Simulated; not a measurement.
Computed with an electronic-structure code on PBE0-D4/def2-TZVP structures; ΔE is electronic, products minus reactants. CBS: MP2 limit from def2 TZ/QZ plus the TZ coupled-cluster correction, frozen cores. This one scheme is used for every species. One conformer a species, not always the lowest.

Reaction (cleavage of the Al–Si bond): `[CH3][AlH][SiH3]` + `NBO` → `[CH3][AlH][O]BN` + SiH₄

| level | ΔE (kJ/mol) |
| --- | --- |
| MP2/def2-TZVPP | -152.5 |
| CCSD/def2-TZVPP | -145.4 |

(1) What does CCSD(T)/CBS give? (Estimate.)

Largest T1 diagnostic among the species: 0.012.

Answers

(1) The calculation gave: -143.4 kJ/mol. The listed levels differ from it by -9.1, -2.0 kJ/mol.

In def2-TZVPP, CCSD(T) changes the Hartree–Fock value by +18.5 kJ/mol (the triples alone add +2.1 kJ/mol) and MP2 changes it by +9.2 kJ/mol. From PBE to PBE0 (25 % exact exchange), in def2-TZVPP and without D4, ΔE moves by −4.8 kJ/mol.

CCSD(T)/CBS has its own doubt, a few kJ/mol and more with outer-core shells, so smaller differences from it don't rank the levels.

Wall times of runs on species here: PBE0-D4/def2-TZVP vibrational analysis (3 runs), 9 s to 1.8 min each. They ran on 2 threads (processor not recorded). Development build of the program.
